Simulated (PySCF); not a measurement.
C3H12GaN, charge -1, doublet, at the geometry of the source list (a state made from the parent by changing its charge; the spin is typed, not shown lowest) (in this run its highest filled SCF level lies above zero, so its values depend strongly on the basis, on diffuse functions most of all). Base run: DF-B3LYP/6-31G** (PySCF).

PySCF was given this input:
```python
from pyscf import gto, scf, dft

mol = gto.Mole()
mol.atom = '''
    Ga   -0.28290000    0.13530000    0.23250000
    C     0.05570000    2.12290000   -0.08770000
    H     0.91000000    2.30420000   -0.74560000
    H     0.25980000    2.65030000    0.84830000
    H    -0.80720000    2.61490000   -0.54500000
    C     0.40490000   -0.70470000    1.96040000
    H     0.92140000    0.02460000    2.59360000
    H     1.10090000   -1.53050000    1.78490000
    H    -0.41880000   -1.11050000    2.55620000
    C    -1.85070000   -0.75650000   -0.72350000
    H    -2.60780000   -0.02440000   -1.01830000
    H    -2.35230000   -1.48810000   -0.08350000
    H    -1.54990000   -1.28340000   -1.63300000
    N     1.36130000   -0.64680000   -1.12510000
    H     1.46940000   -1.65140000   -1.01160000
    H     2.24800000   -0.20080000   -0.90400000
    H     1.13830000   -0.45510000   -2.09850000
'''
mol.basis = '6-31g**'
mol.charge = -1
mol.spin = 1
mol.verbose = 4
mol.build()

mf = dft.UKS(mol)
mf.xc = 'b3lyp'
mf = mf.density_fit(auxbasis='def2-universal-jkfit')
mf.kernel()
mf.analyze()
```

Variants of this job, named by their change:

```json
[
 {"change": "base", "ΔE vs base (eV)": "0.00", "<S^2>": "0.751", "SCF cycles": "18", "outcome": "converged"},
 {"change": "charge = -1; multiplicity = 4", "ΔE vs base (eV)": "5.77", "<S^2>": "3.755", "SCF cycles": "19", "outcome": "converged"},
 {"change": "charge = 0; multiplicity = 1", "ΔE vs base (eV)": "-2.28", "<S^2>": "0.000", "SCF cycles": "10", "outcome": "converged"},
 {"change": "charge = -1; multiplicity = 6", "ΔE vs base (eV)": "12.24", "<S^2>": "8.760", "SCF cycles": "22", "outcome": "converged"},
 {"change": "charge = 0; multiplicity = 3; reference = restricted open-shell", "ΔE vs base (eV)": "-", "<S^2>": "-", "SCF cycles": "50", "outcome": "not converged"},
 {"change": "charge = 1; multiplicity = 2", "ΔE vs base (eV)": "6.13", "<S^2>": "0.756", "SCF cycles": "18", "outcome": "converged"},
 {"change": "charge = -2; multiplicity = 1", "ΔE vs base (eV)": "7.12", "<S^2>": "0.000", "SCF cycles": "18", "outcome": "converged"},
 {"change": "reference = restricted open-shell", "ΔE vs base (eV)": "0.00", "<S^2>": "0.750", "SCF cycles": "17", "outcome": "converged"},
 {"change": "charge = 0; multiplicity = 3", "ΔE vs base (eV)": "3.94", "<S^2>": "2.006", "SCF cycles": "25", "outcome": "converged"}
]
```

Open shells are given as the SCF converged; they aren't shown to be the lowest states, and a large step between rows can be another state.

All states are at the same geometry, so the differences are vertical. Another spin state of an ion may lie lower. Anions depend strongly on diffuse functions, and one that lies above the neutral species isn't bound at this level. A row whose <S^2> is well above S(S+1) is a mixture of spin states.
